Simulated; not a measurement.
`[CH3][Hf]([F])([F])[Br]` + H₂O → `[OH][Hf]([F])([F])[Br]` + CH₄ at 298.15 K and 1 bar (formal hydrolysis of the Hf–C bond).

Computed with an electronic-structure code on PBE0-D4/def2-TZVP structures; ΔE is electronic, products minus reactants. CBS: MP2 limit from def2 TZ/QZ plus the TZ coupled-cluster correction, frozen cores. This one scheme is used for every species. Elements past krypton have def2 core potentials. For Br, Hf outer-core shells are correlated without core-valence functions, which leaves a few kJ/mol of doubt a bond. Scalar relativity is left out up to krypton. One conformer a species, not always the lowest.

```csv
species,CCSD(T)/CBS energy (Eh),H − E (kJ/mol),S (J/(mol·K))
`[CH3][Hf]([F])([F])[Br]`,-2860.91024,127.0,398.8
H₂O,-76.37941,66.4,188.7
`[OH][Hf]([F])([F])[Br]`,-2896.89429,68.3,387.8
CH₄,-40.46206,127.4,186.2
```

H − E and S are ideal-gas, rigid-rotor, harmonic terms from PBE0-D4/def2-TZVP, for one conformer and one mirror image of each species. 1 Eh = 2625.50 kJ/mol, R = 8.31446 J/(mol·K).

By hand: ΔE, ΔH, ΔS and ΔG.

ΔE = (-2896.89429) + (-40.46206) − (-2860.91024) − (-76.37941) = -0.06670 Eh = -175.1 kJ/mol. Δ(H − E) = 68.3 + 127.4 − 127.0 − 66.4 = 2.3, so ΔH = -172.8 kJ/mol. ΔS = 387.8 + 186.2 − 398.8 − 188.7 = -13.5 J/(mol·K). ΔG = -172.8 − 298.15 × (-13.5)/1000 = -168.8 kJ/mol.

By hand: the equilibrium constant, and the temperature at which ΔG would vanish if ΔH and ΔS stayed fixed.

log₁₀ K = −ΔG/(RT ln 10) = 29.6. ΔG = 0 at ΔH/ΔS = 12800 K, far beyond where these terms or the molecules hold.

The number of gas molecules stays the same, so ΔS is small and ΔH decides. A doubt of 5 kJ/mol in ΔE shifts log₁₀ K by 0.9 here. Other conformers and mirror images would add mixing entropy, several J/(mol·K) or more a flexible species. These are equilibria of isolated gas molecules and say nothing of rates. Largest T1 diagnostic: 0.014 (customary marks: 0.02 for closed shells, 0.045 for open ones).

Wall times of runs on species here (3 to 8 atoms): PBE0-D4/def2-TZVP relaxation (4 runs), 0.8 to 43 s each; PBE0-D4/def2-TZVP vibrational analysis (4 runs), 0.8 s to 2 min each. They ran on 2 to 4 threads of AMD EPYC 7B13 (where recorded). Some hosts were shared, and the program was a development build.
